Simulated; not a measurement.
Reactions of `I[SiH2]C1=NC1`.

Isolated molecules relaxed with PBE0-D4/def2-TZVP; ΔE leaves out vibrations. CBS: MP2 limit from def2 TZ/QZ plus the TZ coupled-cluster correction, frozen cores. This one scheme is used for every species. Functionals use def2-TZVPP. Elements past krypton have def2 core potentials. For I, Se, Ti outer-core shells are correlated without core-valence functions, which leaves a few kJ/mol of doubt a bond. Scalar relativity is left out up to krypton. Each species was taken in one conformer, which may not be the lowest.

| reaction | r2SCAN-D4 (eV) | B2PLYP (eV) | CCSD(T)/CBS(def2) (eV) |
| --- | --- | --- | --- |
| `I[SiH2]C1=NC1` + `[OH][Ti]([Cl])([Cl])[Cl]` → `O[SiH2]C1=NC1` + `[Cl][Ti]([Cl])([Cl])[I]` | -0.22 | -0.38 | -0.27 |
| `I[SiH2]C1=NC1` + `C=C` → `C=C[SiH2]I` + `C1=NC1` | 0.11 | 0.12 | 0.11 |
| `I[SiH2]C1=NC1` + `CC[SiH](O)F` → `O[SiH](F)[SiH2]I` + `CCC1=NC1` | 0.24 | 0.30 | 0.30 |
| `I[SiH2]C1=NC1` + `CS[SiH2]O` → `CS[SiH2]I` + `O[SiH2]C1=NC1` | -0.01 | -0.01 | -0.02 |
| `I[SiH2]C1=NC1` + H₂O → `OC1=NC1` + `[SiH3]I` | 0.41 | 0.45 | 0.63 |
| `I[SiH2]C1=NC1` + `COCF` → `FC[SiH2]I` + `COC1=NC1` | 0.17 | 0.23 | 0.28 |
| `I[SiH2]C1=NC1` + CH₃OH → `COC1=NC1` + `[SiH3]I` | 0.23 | 0.28 | 0.40 |
| `I[SiH2]C1=NC1` + `CC[SeH]` → `CC[SiH2]I` + `[SeH]C1=NC1` | -0.15 | -0.08 | -0.04 |

Largest T1 diagnostic: 0.024, for `[OH][Ti]([Cl])([Cl])[Cl]`.

Wall-clock times of runs on species here (3 to 12 atoms): PBE0-D4/def2-TZVPP single point (22 runs), 0.2 to 6 s each; PBE0-D4/def2-TZVP vibrational analysis (18 runs), 0.8 s to 6.1 min each. They ran on 2 to 4 threads of various AMD EPYC, Arm Neoverse and Intel Xeon processors (where recorded). Some hosts were shared, and the program was a development build.
